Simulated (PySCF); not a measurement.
Structure revision by computed shifts

A compound C₆H₇ClOSi gives the data below (simulated from a calculation) and was assigned the structure `C#CC(=O)/C(Cl)=C/[SiH2]C`.

¹³C{¹H} NMR (computed): δ 200.3 (C), 168.4 (C), 158.5 (CH), 149.3 (CH), 148.2 (C), 26.8 (CH3).

¹H NMR (300 MHz, computed): δ 7.32 (d, 1H), 6.95 (d, 1H), 4.65 (s, 2H), 2.35 (s, 3H).

PySCF 2.14 calculation with NMR shieldings at PBE0/pcSseg-1/GIAO and geometry: GFN2-xTB; rapidly exchanging positions averaged, single conformer, no solvent, non-relativistic Hamiltonian.

References, each an isolated molecule treated in the same way: ¹H (σ = 31.72 ppm) and ¹³C (σ = 186.93 ppm) vs TMS.

Task: Compare with the shifts computed for the proposed structure, pairing carbons in order of shift.

Result: Mapped SMILES: `[CH:1]#[C:2][C:3](=[O:4])/[C:5]([Cl:6])=[CH:7]/[SiH2:8][CH3:9]`; H(Xn) means a hydrogen on atom n.

```
atom  computed for proposal  given list  difference
  C3                  174.4       200.3       -25.9
  C5                  156.4       168.4       -12.0
  C7                  145.1       158.5       -13.4
  C1                   97.0       149.3       -52.3
  C2                   84.0       148.2       -64.2
  C9                   -8.3        26.8       -35.1
```

The rms difference is 38.9 ppm and the largest -64.2 ppm at C2 (alkyne carbon). The proposal doesn't fit.

Task: Which isomer fits?

Result: SMILES CC(=O)C1=CC=C(Cl)[SiH2]1.

Carbon types of the structure: 3 × C, 2 × CH, 1 × CH3, leaving 2 H on heteroatoms. δC 200.3: ketone carbonyl carbon; the double bond to the heteroatom, with no lone-pair donor beside it, deshields it most. δC 158.5: β carbon of a C=C–C=O unit; conjugation with the carbonyl draws π density from the β position. δC 149.3: alkene CH; the olefinic region. δC 148.2: α carbon of a C=C–C=O unit; the olefinic region.

This is the structure that produced the data.

Carbons that carry Cl, above all several Cl atoms, come out too deshielded, partly because spin–orbit coupling is missing. Shifts are as computed. Against solution values, carbons near 30 ppm lie about +3 ppm off and those near 130 ppm about +5 ppm; carbons on Cl a further +6 ppm. Of 1211 compounds with measured shifts, 218 miss one by over three times the rms of a fit or turn the order of signals round; such compounds aren't used in these exercises. Multiplicities follow the n + 1 count of equivalent neighbours, as no J values were calculated; m marks all less simple cases, F and P coupling included.

Run times: of two timed runs behind this (PBE0/pcSseg-1 NMR shielding; inputs of 16 atoms), the shorter took 53 s of wall time and the longer 65 s, on one thread of Arm Neoverse N1 or Intel Xeon Platinum 8259CL. The hosts were shared with other jobs.
